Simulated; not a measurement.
Reactions of `[CH3][AlH][SiH2]S`.

Isolated molecules relaxed with PBE0-D4/def2-TZVP; ΔE leaves out vibrations. CBS: MP2 limit from def2 TZ/QZ plus the TZ coupled-cluster correction, frozen cores. This one scheme is used for every species. DFT in def2-TZVPP. B3LYP here is the variant with VWN-RPA as its local correlation; programs differ in this. For Br, Ge outer-core shells are correlated without core-valence functions, which leaves a few kJ/mol of doubt a bond. Scalar relativity is left out up to krypton. One conformer a species, not always the lowest. Close contacts that the SMILES don't draw, and that count in the energies: Br···Al 2.67 Å in `[CH3][AlH][SiH2]Br`; H···Al 1.98 Å in `[CH3][AlH][SiH2]S[SiH3]`.

| reaction | CCSD(T)/CBS(def2) (kJ/mol) |
| --- | --- |
| `[CH3][AlH][SiH2]S` + CH₃SH → `[CH3][AlH][S]C` + `[SiH3]S` | ? |
| `[CH3][AlH][SiH2]S` + H–F → `[CH3][AlH][SiH2]F` + H₂S | -57 |
| `[CH3][AlH][SiH2]S` + `O[SiH2][SiH3]` → `[SiH3][SiH2]O[SiH2]S` + `[CH3][AlH2]` | -114 |
| `[CH3][AlH][SiH2]S` + `[AlH2][NH][SiH2][GeH3]` → `[CH3][AlH][NH][AlH2]` + `S[SiH2][SiH2][GeH3]` | ? |
| `[CH3][AlH][SiH2]S` + `C[SiH2][O][GeH3]` → `[CH3][AlH][O][SiH2]C` + `S[SiH2][GeH3]` | ? |
| `[CH3][AlH][SiH2]S` + H₂S → `S[SiH2]S` + `[CH3][AlH2]` | -52 |
| `[CH3][AlH][SiH2]S` + `F[SiH2][SiH](F)F` → `[CH3][AlH][SiH2]F` + `F[SiH2][SiH](F)S` | 15 |
| `[CH3][AlH][SiH2]S` + HCl → `[CH3][AlH][SiH2]Cl` + H₂S | -36 |
| `[CH3][AlH][SiH2]S` + HBr → `[CH3][AlH][SiH2]Br` + H₂S | -44 |
| `[CH3][AlH][SiH2]S` + `CBS[SiH3]` → `[CH3][AlH][SiH2]S[SiH3]` + `CBS` | -30 |

(1) Fill in the missing values. (Best estimate.)

Largest T1 diagnostic: 0.013, for `CBS[SiH3]`.

Answers

(1) The calculation gave: `[CH3][AlH][SiH2]S` + CH₃SH → `[CH3][AlH][S]C` + `[SiH3]S`: -111.6 kJ/mol; `[CH3][AlH][SiH2]S` + `[AlH2][NH][SiH2][GeH3]` → `[CH3][AlH][NH][AlH2]` + `S[SiH2][SiH2][GeH3]`: -58.3 kJ/mol; `[CH3][AlH][SiH2]S` + `C[SiH2][O][GeH3]` → `[CH3][AlH][O][SiH2]C` + `S[SiH2][GeH3]`: -145.0 kJ/mol.

Wall times of runs on species here (2 to 14 atoms): PBE0-D4/def2-TZVPP single point (26 runs), 0.15 to 9.6 s each on 2 to 4 threads; PBE0-D4/def2-TZVP relaxation (26 runs), 0.6 s to 7.7 min each on 2 to 4 threads; PBE0-D4/def2-TZVP vibrational analysis (21 runs), 1.2 s to 5.8 min each on 2 to 4 threads; CCSD(T)/def2-TZVPP single point (26 runs), 0.25 s to 16 min each on 2 to 4 threads, plus one NVIDIA H100 GPU for one of the runs. They ran on various AMD EPYC, Arm Neoverse and Intel Xeon processors (where recorded). Some hosts and some GPUs were shared, so the times are rough. The program was a development build.
